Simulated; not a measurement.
Total energies of C$_{2}$H$_{4}$BrFSi, SMILES `F/C(Br)=C\[SiH3]`.

Cartesian coordinates in Å:
```
F 1.0189 1.6680 0.5445
C 1.2188 0.3643 0.6836
Br 2.8194 0.0175 1.5968
C 0.3714 -0.5370 0.2217
Si -1.1950 -0.0680 -0.6760
H 0.6257 -1.5762 0.3872
H -0.8884 0.7415 -1.8826
H -2.0967 0.7131 0.2086
H -1.8740 -1.3232 -1.0839
```

Charge 0, multiplicity 1. Correlated methods include outer-core shells of Br, which these sets cover unevenly. Scalar relativity is left out up to krypton. The geometry is a stationary point of PBE0-D4/def2-TZVP. Basis def2-TZVPP, the Gaussian-basis code of the program.

RPA on PBE orbitals: Hartree–Fock energy of these orbitals -3038.83082 Eh, correlation -1.53777 Eh (frozen core).

```
             functional  energy without D4 (Eh)  D4 term (kJ/mol)
            LDA (SPW92)             -3036.07715                 –
                    PBE             -3041.42460             -20.8
                 revPBE             -3041.82174             -61.9
                   BLYP             -3042.13972             -45.9
                 r2SCAN             -3042.03020              -5.0
                 B97M-V             -3041.58917                 –
                   PBE0             -3041.54710             -17.6
                  B3LYP             -3042.21173             -33.8
                r2SCANh             -3042.01763              -5.4
                r2SCAN0             -3042.00029              -6.0
HSE06 (plane-wave form)             -3041.53654             -16.5
                  BHLYP             -3042.06236             -26.2
              CAM-B3LYP             -3042.22316             -18.0
                LC-ωPBE             -3041.60030                 –
                ωB97X-V             -3041.82086                 –
                ωB97M-V             -3041.93264                 –
                 B2PLYP             -3041.53081                 –
               PBE-QIDH             -3041.12651                 –
```

B3LYP takes the VWN-RPA correlation (the form of Gaussian; ORCA's B3LYP/G). HSE06 is the plane-wave form, built on full-range PBE exchange. The double hybrids freeze the cores in their second-order part.

LC-ωPBE has ω = 0.4 bohr⁻¹.

Wall-clock times of runs on this molecule (9 atoms): PBE0-D4/def2-TZVPP single point, 2.3 s; LC-wPBE/def2-TZVPP single point, 3.1 s; wB97X-V/def2-TZVPP single point, 5.5 s; B97M-V/def2-TZVPP single point, 9.5 s; PBE0-D4/def2-TZVP relaxation, 22 s; PBE0-D4/def2-TZVP vibrational analysis, 2.6 min. They ran on 4 threads of Intel Xeon Platinum 8488C (where recorded). Some hosts were shared, and the program was a development build.
